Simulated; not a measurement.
C₂H₈N₂Si, SMILES `C[SiH2]C(=N)N` from Hartree–Fock to CCSD(T)

Z-matrix (Å, degrees):
```
C
Si 1 1.858
H 1 1.092 2 108.8
H 1 1.092 2 111.4 3 120.4
H 1 1.092 2 110.7 3 -118.5
C 2 1.901 1 109.8 3 52.4
H 2 1.488 1 111.9 3 -67.4
H 2 1.495 1 112.0 3 172.3
N 6 1.368 2 118.2 1 150.6
N 6 1.278 2 115.1 1 -33.1
H 9 1.008 6 119.4 2 -173.5
H 9 1.005 6 119.3 2 -19.7
H 10 1.024 6 112.4 2 -177.8
```

The species carries charge 0 and has multiplicity 1. Geometry: relaxed with PBE0-D4/def2-TZVP. It is one conformer, not always the lowest. Frozen core, restricted reference. CBS rows extrapolate triple and quadruple zeta; past MP2 they add the triple-zeta difference.

```tsv
basis	HF (Eh)	MP2 corr.	CCSD corr.	(T)	CCSD(T) total
def2-TZVPP	?	-0.87870	?	-0.03935	?
def2-QZVPP	?	-0.93897	–	–	–
CBS(def2)	?	-0.98361	-1.02841	as TZ	?
```

Task: Fill in the withheld values. (Estimate.)

Result: Computed: def2-TZVPP HF (Eh): -478.31155; def2-TZVPP CCSD corr.: -0.92351; def2-TZVPP CCSD(T) total: -479.27441; def2-QZVPP HF (Eh): -478.32955; CBS(def2) HF (Eh): -478.33203; CBS(def2) CCSD(T) total: -479.39979.

Wall-clock times of runs on this molecule (13 atoms): PBE0-D4/def2-TZVPP single point, 3.1 s; MP2/def2-QZVPP single point, 29 s; PBE0-D4/def2-TZVP relaxation, 44 s; CCSD(T)/def2-TZVPP single point, 3.7 min. They ran on 4 threads of Arm Neoverse V1. The hosts were shared, so the times are rough. The program was a development build.
